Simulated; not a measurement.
Question: The table gives one normalised radial function P(r) = r R(r) of Bh3+ in [Rn] 5f14 6d4 (r in bohr). Calculated with a radial shooting solver on a logarithmic mesh with Libxc functionals: scalar-relativistic Kohn-Sham, r2SCAN, spin-unpolarised, spherical densities, finite nucleus; meta-GGA in the generalised Kohn-Sham scheme; Fermi nuclear charge, rms radius 5.97 fm (estimated from 0.836 A^(1/3) + 0.57 fm).

r               P
0.0004679   0.0000
0.0006444   0.0000
0.0008803   0.0000
0.001212    0.0000
0.001656    0.0000
0.002281    0.0000
0.003141    0.0000
0.004291    0.0000
0.005909    0.0001
0.008138    0.0002
0.01112     0.0006
0.01531     0.0018
0.02092     0.0053
0.02881     0.0151
0.03967     0.0403
0.05419     0.0966
0.07463     0.2117
0.1028      0.3971
0.1404      0.5977
0.1934      0.6670
0.2642      0.3997
0.3638     -0.2490
0.501      -0.9441
0.6844     -1.2157
0.9425     -0.9941
1.288      -0.5829
1.773      -0.2429
2.442      -0.0689
3.336      -0.0122
4.594      -0.0010
6.327      0.0000
8.643      0.0000

Which n and l does it have? It may be an empty orbital.

Answer: n = 5, l = 3: the number of nodes gives n - l - 1 = 1, the rise at small r (about r^(l+1), flatter next to the nucleus through relativity) gives l, and the extent must fit the shell. The curve is that of 5f. 5f: eigenvalue -65.726 eV, 1 radial node at r = 0.326 bohr, <r> = 0.828 bohr, 90 % of the charge inside 1.27 bohr.

Time and hardware: the calculation behind this took 0.18 s (wall time) on one thread (processor not recorded).
